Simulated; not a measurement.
Reaction R1 → 2 P1, each structure at its B3LYP-D3(BJ)/def2-TZVP stationary point, reached from a drawn start (curvature not checked).
P1, H2O (SMILES O) (charge 0, multiplicity 1):
| atom | x (Å) | y (Å) | z (Å) |
|---|---|---|---|
| O | 0.0000 | 0.0000 | 0.3896 |
| H | 0.0000 | 0.7650 | -0.1949 |
| H | 0.0000 | -0.7650 | -0.1949 |
R1, H4O2 (SMILES O.O) (charge 0, multiplicity 1, Z-matrix in Å and degrees):
```
O
H 1 0.9636
H 1 0.9636 2 105.72
H 1 1.9316 2 109.24 3 -117.44
O 4 0.9707 1 172.70 2 57.60
H 5 0.9617 4 105.40 1 180.00
```

P less R. No zero-point or thermal terms. One arrangement of each flexible species, with no search for the lowest. No counterpoise correction.

Frozen-core correlation throughout.

Run with an electronic-structure code (Gaussian orbitals). No computed number here is a measurement.

### Question
Predict the reaction energy from wB97M-V/def2-TZVPPD.

### Answer
21 kJ/mol

### Question
Give the reaction energy at the level SCS-MP2/aug-cc-pVDZ.

### Answer
20 kJ/mol

### Question
Predict the reaction energy from wB97X-V/def2-TZVPPD.

### Answer
21 kJ/mol

The program is an electronic-structure code.
